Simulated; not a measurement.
Species: Ni, charge 0, singlet. This singlet is the closed-shell 3d10 state, not the lowest restricted determinant at HF. It is an excited state, 1.8 eV above the triplet at CCSD(T)/aug-cc-pwCVQZ-DK.

Total energies in aug-cc-pwCVTZ-DK, 18 correlated electrons, 5 frozen orbitals. Radicals and triplets start from unrestricted determinants; spin-orbit coupling is neglected. The -DK rows use spin-free X2C, correlate 3s3p of the metal (1s2s2p frozen) and give its partners the cc-pVXZ-DK valence sets. The T1 diagnostic of Ni ([Ni], singlet) reaches 0.026 in the sets run. The restricted determinant of Ni ([Ni], singlet) is unstable towards broken spin symmetry in at least one set run.

```json
[
 {"method": "HF", "program": "unnamed code", "energy (Eh)": "-1518.87405", "minus CCSDT(Q) (mEh)": "948.86"},
 {"method": "MP2", "program": "unnamed code", "energy (Eh)": "-1519.97390", "minus CCSDT(Q) (mEh)": "-150.99"},
 {"method": "CCSD", "program": "unnamed code", "energy (Eh)": "-1519.78060", "minus CCSDT(Q) (mEh)": "42.31"},
 {"method": "CCSD(T)", "program": "unnamed code", "energy (Eh)": "-1519.82584", "minus CCSDT(Q) (mEh)": "-2.92"},
 {"method": "CCSDT(Q)", "program": "unnamed code", "energy (Eh)": "-1519.82291", "minus CCSDT(Q) (mEh)": "0.00"}
]
```
